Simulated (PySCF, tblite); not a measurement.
Isomers of C5H8O4Si. Computed values, GFN2-xTB/tblite, gas phase, harmonic and unscaled. Errors from tens to a few hundred cm⁻¹ against measured bands are possible. Modes of hydrogen on silicon can be 10 to 20 % off. One conformer each.

Electronic energies: PBE0/pcSseg-1 single points on the GFN2-xTB geometries (PySCF, gas phase).

```
                         SMILES  electronic energy, lowest = 0 (kcal/mol)
         C=CCOC(=O)C(=O)O[SiH3]                                       1.7
C=C[C@@H]1OC(=O)O[C@@H]1O[SiH3]                                       0.3
         C=C(C=O)O[SiH2]C(=O)OC                                       6.6
           CO[SiH](C#CC(=O)O)OC                                       0.0
```

Task: How do GFN2-xTB zero-point energies change the relative energies?

Result: 
```json
{"SMILES": "CO[SiH](C#CC(=O)O)OC", "ZPE (kcal/mol)": "78.1", "of it from modes above 1550 cm⁻¹": "39.4", "electronic (kcal/mol)": "0.0", "with ZPE, lowest = 0 (kcal/mol)": "1.0", "lowest mode (cm⁻¹)": "14", "rings": "0"}
{"SMILES": "C=C[C@@H]1OC(=O)O[C@@H]1O[SiH3]", "ZPE (kcal/mol)": "76.9", "of it from modes above 1550 cm⁻¹": "36.6", "electronic (kcal/mol)": "0.3", "with ZPE, lowest = 0 (kcal/mol)": "0.2", "lowest mode (cm⁻¹)": "43", "rings": "1"}
{"SMILES": "C=CCOC(=O)C(=O)O[SiH3]", "ZPE (kcal/mol)": "75.3", "of it from modes above 1550 cm⁻¹": "39.3", "electronic (kcal/mol)": "1.7", "with ZPE, lowest = 0 (kcal/mol)": "0.0", "lowest mode (cm⁻¹)": "17i", "rings": "0"}
{"SMILES": "C=C(C=O)O[SiH2]C(=O)OC", "ZPE (kcal/mol)": "76.4", "of it from modes above 1550 cm⁻¹": "39.8", "electronic (kcal/mol)": "6.6", "with ZPE, lowest = 0 (kcal/mol)": "5.9", "lowest mode (cm⁻¹)": "29", "rings": "0"}
```

The zero-point energies span 2.8 kcal/mol, from `C=CCOC(=O)C(=O)O[SiH3]` to `CO[SiH](C#CC(=O)O)OC`. Slightly imaginary modes are left out of the zero-point energy: `C=CCOC(=O)C(=O)O[SiH3]` 17.1i cm⁻¹. With it `C=CCOC(=O)C(=O)O[SiH3]` becomes the lowest.

Task: And how do the electronic energies of GFN2-xTB itself compare?

Result: `CO[SiH](C#CC(=O)O)OC` 27.9; `C=C[C@@H]1OC(=O)O[C@@H]1O[SiH3]` 0.0; `C=CCOC(=O)C(=O)O[SiH3]` 27.4; `C=C(C=O)O[SiH2]C(=O)OC` 40.0 kcal/mol, lowest = 0. Against the energies above, taken from the same isomer `CO[SiH](C#CC(=O)O)OC`, the largest difference is 28.2 kcal/mol.

Wall times with 18 atoms in the input, where recorded: PBE0/pcSseg-1 NMR shielding in PySCF (4 runs), 43 s to 1.8 min each. They ran on one thread of Arm Neoverse N1 or Arm Neoverse V2 (where recorded). The times give a sense of scale. Some hosts were shared, so the times are rough.
